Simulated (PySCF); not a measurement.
## Exercise with solution: chemical shift, span and skew from a shielding tensor

1,4-dioxane (C4H8O2), SMILES C1COCCO1, here in the twist-boat conformation (point group D2, no centre of inversion), not the lower-energy chair that the real molecule adopts. Atoms are numbered in the order given.

```xyz
14

C      1.1343    -0.6747     0.3502
C      1.1343     0.6747    -0.3502
O      0.0000     1.4457     0.0000
C     -1.1343     0.6747     0.3502
C     -1.1343    -0.6747    -0.3502
O      0.0000    -1.4457     0.0000
H      2.0310    -1.2489     0.0660
H      1.1717    -0.5180     1.4464
H      2.0310     1.2489    -0.0660
H      1.1717     0.5180    -1.4464
H     -1.1717     0.5180     1.4464
H     -2.0310     1.2489     0.0660
H     -2.0310    -1.2489    -0.0660
H     -1.1717    -0.5180    -1.4464
```

Coordinates come from a ωB97X-D3(BJ)/def2-SVP optimisation. The values are those of a single conformer.

GIAO shieldings from HF/pcSseg-1 (PySCF), non-relativistic, no solvent. The symmetric part of the tensor of C1 has the principal values 115.5, 118.1, 163.4 ppm. The same nucleus in TMS has σ = 192.6 ppm at this level (PySCF, at its B3LYP-D3(BJ)/def2-TZVP geometry).

Work out the isotropic shielding, the ¹³C shift against TMS, the span and the skew.


σ(iso) = (σ11 + σ22 + σ33)/3 = 132.3 ppm. δ = σ(ref) − σ(iso) = 192.6 − (132.3) = 60.3 ppm.
Span Ω = σ33 − σ11 = 47.9 ppm. Skew κ = 3(σ(iso) − σ22)/Ω = 0.89. Tumbling in solution averages the tensor to δ; in a static solid the shielding alone would spread this spin-1/2 line over Ω.
